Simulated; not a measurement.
Gas-phase electronic energies from the program, PBE0-D4/def2-TZVP geometries. CCSD(T)/CBS is the MP2 limit (def2-TZVPP, def2-QZVPP) plus CCSD(T) − MP2 in def2-TZVPP, frozen cores. This one scheme is used for every species. Functionals use def2-TZVPP. B3LYP here is the variant with VWN-RPA as its local correlation; programs differ in this. For Ti outer-core shells are correlated without core-valence functions, which leaves a few kJ/mol of doubt a bond. Scalar relativity is left out up to krypton. One conformer a species, not always the lowest.

Reaction (ligand exchange at a Ti–S bond): `C[O][Ti]([F])([SH])[Cl]` + `CC(C)(C)N` → `C[O][Ti]([F])([Cl])[NH]C(C)(C)C` + H₂S

`C[O][Ti]([F])([SH])[Cl]`:

Cartesian coordinates in Å:
```
C -0.916 1.764 0.170
O -0.293 0.532 -0.028
Ti 0.298 -1.057 -0.358
F 0.760 -1.266 -2.039
S 2.133 -1.243 0.984
Cl -1.214 -2.569 0.174
H -1.016 2.286 -0.785
H -1.904 1.610 0.608
H -0.310 2.369 0.849
H 2.462 -2.425 0.426
```

`CC(C)(C)N`:

Z-matrix (Å, degrees):
```
C
C 1 1.523
H 1 1.092 2 111.0
H 1 1.092 2 110.3 3 -120.7
H 1 1.094 2 110.8 3 119.7
C 2 1.523 1 110.0 3 61.6
C 2 1.530 1 109.8 3 -59.2
N 2 1.464 1 107.4 3 178.2
H 6 1.092 2 110.3 1 59.1
H 6 1.094 2 110.8 1 178.8
H 6 1.092 2 111.0 1 -61.6
H 7 1.094 2 110.6 1 -179.3
H 7 1.094 2 111.7 1 60.5
H 7 1.094 2 110.6 1 -59.7
H 8 1.014 2 110.0 1 179.4
H 8 1.014 2 110.0 1 62.3
```

`C[O][Ti]([F])([Cl])[NH]C(C)(C)C`:

```xyz
23

C     2.769   -2.111    2.455
O     1.810   -1.608    1.577
Ti    0.443   -1.543    0.490
F     0.712   -2.452   -1.009
Cl   -1.351   -2.371    1.531
N     0.183    0.260    0.142
C    -0.754    0.947   -0.744
C    -1.494   -0.089   -1.580
C    -1.749    1.734    0.106
C     0.025    1.891   -1.657
H     3.401   -2.845    1.947
H     3.398   -1.293    2.817
H     2.281   -2.588    3.309
H     0.724    0.915    0.698
H    -2.061   -0.775   -0.944
H    -2.205    0.405   -2.246
H    -0.802   -0.670   -2.193
H    -1.233    2.478    0.719
H    -2.468    2.260   -0.527
H    -2.295    1.062    0.770
H     0.743    1.332   -2.261
H    -0.652    2.426   -2.328
H     0.573    2.634   -1.071
```

H₂S:

Z-matrix (Å, degrees):
```
S
H 1 1.341
H 1 1.341 2 92.3
```

| level | ΔE (kcal/mol) | difference from CCSD(T)/CBS |
| --- | --- | --- |
| PBE-D4 | 3.2 | 3.2 |
| PBE0-D4 | 2.8 | 2.8 |
| B3LYP-D4 | 1.3 | 1.3 |
| ωB97X-V | 1.1 | 1.1 |
| ωB97M-V | 1.5 | 1.5 |
| B2PLYP | 3.6 | 3.6 |
| PBE | 5.3 | 5.3 |
| r2SCAN | 4.1 | 4.1 |
| B3LYP | 4.5 | 4.5 |
| HF/def2-TZVPP | 3.7 | 3.7 |
| MP2/def2-TZVPP | 1.2 | 1.2 |
| CCSD(T)/def2-TZVPP | 0.3 | 0.3 |
| MP2/def2-QZVPP | 1.0 | 1.0 |
| HF/CBS(def2) | 3.7 | 3.7 |
| MP2/CBS(def2) | 0.8 | 0.8 |
| CCSD/CBS(def2) | -0.3 | -0.3 |
| CCSD(T)/CBS | 0.0 | 0 |

Largest T1 diagnostic among the species: 0.024, so the coupled-cluster value is less sure than usual.

The D4 term adds −3.1 kcal/mol with B3LYP and −2.0 kcal/mol with PBE0; it sums over pairs of atoms, weighted by their polarisabilities, and B3LYP, whose exchange is more repulsive, gets the larger term. In def2-TZVPP, CCSD(T) changes the Hartree–Fock value by −3.3 kcal/mol (the triples alone add +0.3 kcal/mol) and MP2 changes it by −2.5 kcal/mol.

CCSD(T)/CBS has its own doubt, a few kJ/mol and more with outer-core shells, so smaller differences from it don't rank the levels.

Wall times of runs on species here (3 to 23 atoms): PBE-D4/def2-TZVPP single point (4 runs), 0.2 to 13 s each on 2 to 4 threads, plus one NVIDIA H100 GPU for 2 of the runs; B3LYP-D4/def2-TZVPP single point (4 runs), 0.25 to 19 s each on 2 to 4 threads, plus one NVIDIA H100 GPU for 2 of the runs; wB97X-V/def2-TZVPP single point (4 runs), 0.45 to 36 s each on 2 to 4 threads, plus one NVIDIA H100 GPU for 2 of the runs; B97M-V/def2-TZVPP single point (3 runs), 0.55 to 24 s each on 2 to 4 threads, plus one NVIDIA H100 GPU for one of the runs; PBE0-D4/def2-TZVP relaxation (4 runs), 0.6 to 49 s each on 2 to 4 threads, plus one NVIDIA H100 GPU for 2 of the runs; CCSD(T)/def2-TZVPP single point (4 runs), 0.3 s to 10 min each on 2 to 4 threads, plus one NVIDIA H100 GPU for 2 of the runs. The processor was AMD EPYC 7R13 (where recorded). Some hosts and some GPUs were shared, so the times are rough. The program was a development build.
